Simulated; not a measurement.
Input (B3LYP-D3(BJ)/def2-TZVP):

Input:
```yaml
crystal:
  periodic: [false, false, false]
  atoms:
    - {symbol: F, position_ang: [-1.02012856, -0.25279695, 0.03047619]}
    - {symbol: C, position_ang: [-0.03126398, 0.59606588, 0.00107136]}
    - {symbol: F, position_ang: [1.04097121, -0.14458031, -0.03119043]}
basis:
  gaussian:
    orbitals: def2-TZVP
hamiltonian:
  xc: b3lyp
  dispersion: d3bj
phonons: {temperatures: {t_min: 298.15, t_max: 298.15, t_step: 100}}
```

Output:

```
WARN dft: RAYON_NUM_THREADS=1 ignored (pool sized by the plan → 1); use --threads N
Functional definition: B3LYP
integrals: 0.01 GiB planned
492 factors; their error is unknown
mean field: 0.20 GiB planned
mean field evaluation 1: about -6470.0088 eV, gradient 2.9e1 eV
mean field evaluation 2: about -6468.7809 eV, gradient 4.2e1 eV
mean field evaluation 4: about -6471.0350 eV, gradient 6.5e-1 eV
mean field evaluation 8: about -6471.0522 eV, gradient 2.8e-1 eV
mean field evaluation 16: about -6471.0523 eV, gradient 1.1e-5 eV
mean field -6471.05228770 eV, -237.8067853363 hartree, gradient 1.1e-5 eV, S^2 0.000000; 0 other end points of the search recorded, 0 dependent functions left out
the calculation of the forces begins
reference -6471.05243227 eV, -237.8067906490 hartree; 12, 12 occupied and 81, 81 virtual orbitals, 492 factors
these checks for a lower state are left out or cut short: stability, starts, cluster_reference, orbital_swaps, neighbouring_geometries, increment
integrals: 0.01 GiB planned
492 factors; their error is unknown
mean field: 0.19 GiB planned
mean field -6471.05219041 eV, -237.8067817607 hartree, gradient 3.0e-6 eV, S^2 0.000000; 0 other end points of the search recorded, 0 dependent functions left out
the calculation of the forces begins
reference -6471.05233494 eV, -237.8067870721 hartree; 12, 12 occupied and 81, 81 virtual orbitals, 492 factors
these checks for a lower state are left out or cut short: stability, starts, cluster_reference, orbital_swaps, neighbouring_geometries, increment
integrals: 0.01 GiB planned
492 factors; their error is unknown
mean field: 0.20 GiB planned
mean field evaluation 32: about -6471.0522 eV, gradient 3.0e-6 eV
mean field -6471.05220425 eV, -237.8067822696 hartree, gradient 3.0e-6 eV, S^2 0.000000; 0 other end points of the search recorded, 0 dependent functions left out
the calculation of the forces begins
reference -6471.05234886 eV, -237.8067875837 hartree; 12, 12 occupied and 81, 81 virtual orbitals, 492 factors
these checks for a lower state are left out or cut short: stability, starts, cluster_reference, orbital_swaps, neighbouring_geometries, increment
integrals: 0.01 GiB planned
492 factors; their error is unknown
mean field: 0.20 GiB planned
mean field -6471.05225743 eV, -237.8067842239 hartree, gradient 3.0e-6 eV, S^2 0.000000; 0 other end points of the search recorded, 0 dependent functions left out
the calculation of the forces begins
reference -6471.05240199 eV, -237.8067895364 hartree; 12, 12 occupied and 81, 81 virtual orbitals, 492 factors
these checks for a lower state are left out or cut short: stability, starts, cluster_reference, orbital_swaps, neighbouring_geometries, increment
integrals: 0.01 GiB planned
492 factors; their error is unknown
mean field: 0.20 GiB planned
mean field -6471.05226141 eV, -237.8067843700 hartree, gradient 3.0e-6 eV, S^2 0.000000; 0 other end points of the search recorded, 0 dependent functions left out
the calculation of the forces begins
reference -6471.05240598 eV, -237.8067896830 hartree; 12, 12 occupied and 81, 81 virtual orbitals, 492 factors
these checks for a lower state are left out or cut short: stability, starts, cluster_reference, orbital_swaps, neighbouring_geometries, increment
integrals: 0.01 GiB planned
492 factors; their error is unknown
mean field: 0.20 GiB planned
mean field -6471.05219991 eV, -237.8067821099 hartree, gradient 3.0e-6 eV, S^2 0.000000; 0 other end points of the search recorded, 0 dependent functions left out
the calculation of the forces begins
reference -6471.05234446 eV, -237.8067874223 hartree; 12, 12 occupied and 81, 81 virtual orbitals, 492 factors
these checks for a lower state are left out or cut short: stability, starts, cluster_reference, orbital_swaps, neighbouring_geometries, increment
integrals: 0.01 GiB planned
492 factors; their error is unknown
mean field: 0.19 GiB planned
mean field evaluation 64: about -6471.0522 eV, gradient 3.0e-6 eV
mean field -6471.05220613 eV, -237.8067823387 hartree, gradient 3.0e-6 eV, S^2 0.000000; 0 other end points of the search recorded, 0 dependent functions left out
the calculation of the forces begins
reference -6471.05235071 eV, -237.8067876518 hartree; 12, 12 occupied and 81, 81 virtual orbitals, 492 factors
Total energy: -6471.08425245 eV, -237.8079600189 hartree
Atom 0 at    -1.020129    -0.252797     0.030476 Å, force    -0.001723    -0.001018     0.000051 eV/Å
Atom 1 at    -0.031264     0.596066     0.001071 Å, force    -0.000097     0.001849     0.000003 eV/Å
Atom 2 at     1.040971    -0.144580    -0.031190 Å, force     0.001820    -0.000832    -0.000055 eV/Å
Dipole moment:     0.006869    -0.130964    -0.000235 e Å
Vibrations: 669.47 1110.02 1227.18 cm⁻¹, zero-point energy 0.186390 eV
```
